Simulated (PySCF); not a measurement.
C2H10BP.
Atom-mapped SMILES: `[BH3-:1][PH+:2]([CH3:3])[CH3:4]` (hydrogens: H5, H6, H7 on B1; H8 on P2; H9, H10, H11 on C3; H12, H13, H14 on C4)

The closed-shell ground state was solved at several levels (PySCF, density fitting, gas phase, non-relativistic). Geometry: PBE0-D3(BJ)/def2-SVP; no solvent, vibrations or thermal averaging.

| level | basis functions | HOMO (eV) | LUMO (eV) | gap (eV) | dipole (D) |
| --- | --- | --- | --- | --- | --- |
| PBE0/6-31G* | 80 | -7.94 | 1.55 | 9.49 | 5.04 |
| wB97X-D/pcSseg-2 | 291 | -10.07 | 1.75 | 11.82 | 5.09 |
| PBE0/def2-TZVP | 190 | -8.14 | 0.49 | 8.63 | 5.00 |
| CAM-B3LYP/pcSseg-2 | 291 | -9.57 | 0.77 | 10.34 | 5.08 |
| LC-wPBE/pcSseg-2 | 291 | -10.89 | 1.90 | 12.79 | 5.17 |
| PBE0/STO-3G | 34 | -5.82 | 6.26 | 12.08 | 5.82 |
| PBE0/6-311+G(2d,p) | 176 | -8.15 | -0.24 | 7.91 | 5.01 |
| PBE0/def2-SVP | 110 | -8.04 | 0.90 | 8.94 | 5.10 |
| BHandHLYP/pcSseg-2 | 291 | -9.35 | 0.61 | 9.96 | 5.12 |
| PBE0/6-31G | 60 | -7.87 | 1.62 | 9.49 | 5.22 |

Estimate the row for B97-2/pcSseg-2, a basis of 291 functions; the other rows only guide the guess.

HOMO -7.90 eV, LUMO 0.10 eV, gap 8.00 eV, dipole 5.01 D.

Over all these levels, which gives the widest orbital gap and which the narrowest?

LC-wPBE/pcSseg-2 (range-separated hybrid) has the widest, 12.79 eV, and PBE0/6-311+G(2d,p) (global hybrid, 25 % exact exchange) the narrowest, 7.91 eV. Functional and basis both differ between the two, so the spread mixes both effects.

How much does the basis alone move the frontier levels among the 6 PBE0 rows?

The HOMO by 2.33 eV and the LUMO by 6.50 eV. By rising basis size (HOMO, LUMO in eV): STO-3G -5.82, 6.26; 6-31G -7.87, 1.62; 6-31G* -7.94, 1.55; def2-SVP -8.04, 0.90; 6-311+G(2d,p) -8.15, -0.24; def2-TZVP -8.14, 0.49.

How far do the dipole and the HOMO energy spread over the levels?

The dipole runs from 5.00 to 5.82 D (mean 5.15 D) and the HOMO from -10.89 to -5.82 eV.

Cost: 11 timed runs behind this (inputs of 14 atoms) took 5.6 s to 2 min of wall time each (median 35 s), on one thread (processor not recorded). Among them: PBE0/STO-3G NMR shielding, 5.6 s; PBE0/6-31G* NMR shielding, 12 s; PBE0/6-311+G(2d,p) NMR shielding, 28 s; BHandHLYP/pcSseg-2 NMR shielding, 68 s; B97-2/pcSseg-2 NMR shielding, 75 s; LC-wPBE/pcSseg-2 NMR shielding, 2 min. This isn't a like-for-like benchmark.
